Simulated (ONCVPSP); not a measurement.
# LDA (Perdew-Zunger) ONCV dataset for Mn (Z = 25), scalar-relativistic all-electron reference.

manganese (Mn), optimised norm-conserving Vanderbilt (ONCV), made with ONCVPSP 4.0.1 (LDA (Perdew-Zunger), scalar-relativistic). Core [Ar], reference 3d5 4s1.75 4p0.25. Waves: 4s: rc 2.35 bohr, ncon 4, nbas 8, qcut 2.6 1/bohr, 2 projectors, debl 0.4 Ha; 4p: rc 3.40 bohr, ncon 4, nbas 7, qcut 2.7 1/bohr, 2 projectors, debl 3.8 Ha; 3d: rc 1.90 bohr, ncon 4, nbas 8, qcut 7.1 1/bohr, 3 projectors, debl 3.3 Ha. Local part: polynomial inside 1.45 bohr (lpopt 5, dvloc0 1 Ha). Core correction: none.

All-electron outer shells of the reference configuration (LDA (Perdew-Zunger), scalar-relativistic, ld1.x):

```csv
shell,level (eV),outermost node (bohr),outermost maximum (bohr)
3s,-85.83,0.34,0.74
3p,-54.91,0.31,0.75
3d,-7.42,–,0.75
4s,-5.56,1.05,2.47
4p,-1.70,1.16,3.34
```

(1) Estimate the cutoffs (Ha) at which the residual kinetic energy of the hardest occupied pseudo-wave falls to 1 and 0.1 mHa per electron.

(2) What does a ghost test show?

(3) Which valence shell sets the plane-wave cutoff?

(4) Tests: 3d5 4s2 4p0; 3d5 4s1 4p0; 3d5 4s0 4p0; 3d5 4s1.5 4p0. Which has the largest error in its energy relative to the reference configuration, and how large is it?

Answers

(1) 23 Ha and 41 Ha. The cutoffs count occupied waves only; projector 3 of the d channel, the hardest unoccupied one, needs 72 Ha at the loose tolerance.

(2) No bound ghost flagged; GHOST(+) flagged for s at 24.7 eV.

(3) 3d: 23 Ha for 1 mHa per electron, against 4 Ha for 4s.

(4) 3d5 4s0 4p0, with +47 meV (all-electron minus pseudo) on +23.57 eV.

Cost: the ONCVPSP run behind this took 4 s (wall time) on one thread (processor not recorded).
